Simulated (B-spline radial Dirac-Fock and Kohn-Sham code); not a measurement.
## How the binding energies of Mt³⁹⁺ add up

System: meitnerium as Mt³⁹⁺, configuration 1s2 2s2 2p6 3s2 3p6 3d10 4s2 4p6 4d10 4f14 5s2 5p6 5d2 (predicted ground configuration); nuclear rms radius 6.0196 fm (A = 277).

Input file task.json (cfg lists n, l and occupation; rrms is the nuclear radius in fm):

```json
{"items": [{
  "Z": 109,
  "q": 39,
  "cfg": [[1, 0, 2], [2, 0, 2], [2, 1, 6], [3, 0, 2], [3, 1, 6], [3, 2, 10], [4, 0, 2], [4, 1, 6], [4, 2, 10], [4, 3, 14], [5, 0, 2], [5, 1, 6], [5, 2, 2]],
  "A": 277,
  "rrms": 6.0196,
  "do": ["binding"]
}]}
```

Run with: `python xray_run.py task.json out`

Calculated with an atomic code on a B-spline grid, using multi-electron Dirac-Fock with separately optimised hole states, Breit and Lamb-shift corrections added in first order. The model has no electron correlation. Energies are counted from the vacuum level.

All terms are in eV, carry their sign (relaxation lowers the binding energy) and add up to the binding energy; ⟨r⟩ is the mean radius of the orbital in the initial state.

```
subshell  −ε (Koopmans)  relaxation    Breit  self-energy  vacuum polarisation  binding energy  ⟨r⟩ (bohr)
      1s       180150.2     -105.66  -889.60      -714.35               237.26        178677.9       0.010
      2s        37413.7      -54.86  -122.98      -133.72                44.53         37146.7       0.042
   2p1/2        36364.4      -62.47  -204.51       -26.53                 9.98         36080.9       0.033
   2p3/2        27060.7      -51.51   -91.06       -12.04                -1.19         26904.9       0.046
      3s        11013.0      -25.24   -26.88       -31.11                10.75         10940.5       0.112
   3p1/2        10520.5      -27.32   -44.30        -7.04                 2.70         10444.6       0.104
   3p3/2         8261.7      -21.87   -18.78        -3.53                -0.39          8217.2       0.126
   3d3/2         7508.9      -25.95   -18.25         1.60                -0.43          7465.8       0.108
   3d5/2         7111.4      -24.33   -12.36         0.68                -0.39          7075.0       0.114
      4s         4049.8       -7.10    -7.48        -8.93                 3.11          4029.4       0.239
   4p1/2         3812.3       -7.49   -12.12        -1.87                 0.77          3791.6       0.235
   4p3/2         3158.6       -5.30    -4.66        -0.92                -0.14          3147.6       0.274
   4d3/2         2790.2       -5.93    -4.14         0.51                -0.15          2780.5       0.266
   4d5/2         2679.6       -5.37    -2.57         0.26                -0.13          2671.8       0.276
   4f5/2         2202.5       -6.60    -1.27         0.53                -0.11          2195.1       0.255
   4f7/2         2170.2       -6.28    -0.54         0.41                -0.11          2163.7       0.260
      5s         1889.5       -1.02    -2.54        -2.93                 1.03          1884.0       0.456
   5p1/2         1774.2       -1.08    -3.89        -0.59                 0.25          1768.9       0.460
   5p3/2         1559.0       -0.72    -1.51        -0.29                -0.05          1556.4       0.521
      5d         1376.4       -0.64    -0.97         0.13                -0.05          1374.8       0.548
```

For the deepest level, K (1s), the Breit terms make up -0.498 % of the binding energy, QED -0.267 % and orbital relaxation -0.059 %.

Spin-orbit splittings: 2p 9176.0 eV, 3p 2227.4 eV, 3d 390.8 eV, 4p 644.0 eV, 4d 108.7 eV, 4f 31.33 eV, 5p 212.5 eV.

Going to the tabulated ground configuration of the next ion removes an electron from O4,5 (5d), computed at 1374.8 eV. NIST lists 1397 ± 4 eV as the ionisation energy of this species (theoretical), +22.17 eV from the computed value. Where a p, d or f shell is open in either ion the computed value averages over both j values and all terms, while the table refers to the lowest levels; that difference holds spin-orbit splitting (largest in heavy or highly charged ions), term energies where several electrons share open shells, and correlation, and it can reach 10 % or more.
